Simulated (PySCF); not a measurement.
PBE0-D3(BJ)/def2-SVP geometry optimisation, IEF-PCM water with PySCF 2.14 and geomeTRIC: [Cu(CN)4]2-, charge -2, multiplicity 2. Start (model start, shaken):

```
9

Cu    0.0000    0.0045   -0.0041
C     1.9966   -0.0068   -0.0149
N     3.1759    0.0201   -0.0074
C    -2.0193    0.0073    0.0053
N    -3.1734   -0.0140   -0.0004
C     0.0104    1.9898   -0.0069
N    -0.0285    3.1557   -0.0276
C    -0.0035   -2.0290    0.0041
N     0.0024   -3.1778   -0.0377
```

```tsv
step	E − E(start) / kcal mol⁻¹	largest force / Eh bohr⁻¹
0	0.00	0.04560
1	-1.28	0.00326
2	-1.32	0.00176
3	-1.35	0.00190
4	-1.36	0.00052
5	-1.37	0.00082
6	-1.37	0.00090
7	-1.38	0.00057
8	-1.39	0.00084
9	-1.40	0.00307
10	-1.44	0.00300
11	-2.63	0.00847
12	-1.79	0.01433
13	-3.01	0.01045
14	-3.11	0.00759
15	-3.31	0.00226
16	-3.38	0.00182
17	-3.42	0.00157
18	-3.43	0.00062
19	-3.43	0.00045
```

The optimisation met its thresholds. End point:

```
9

Cu   -0.0048   -0.0059   -0.0206
C     1.9224    0.0054   -0.5681
N     3.0557    0.0066   -0.8480
C    -1.9390   -0.0145   -0.5464
N    -3.0784   -0.0203   -0.8007
C    -0.0113    1.9221    0.5268
N    -0.0094    3.0530    0.8161
C     0.0103   -1.9336    0.5276
N     0.0150   -3.0629    0.8238
```

Metal–donor distances, start → end: C2 1.997 → 2.003 Å, C4 2.019 → 2.004 Å, C6 1.985 → 2.004 Å, C8 2.034 → 2.004 Å.

No frequencies were computed, so the end point may be a saddle point.

The job took 6.4 min on one thread of Arm Neoverse V2 (shared host), with 143 basis functions and a peak of 1.1 GiB, launched as `OMP_NUM_THREADS=1 python lf_run.py task.json out`.
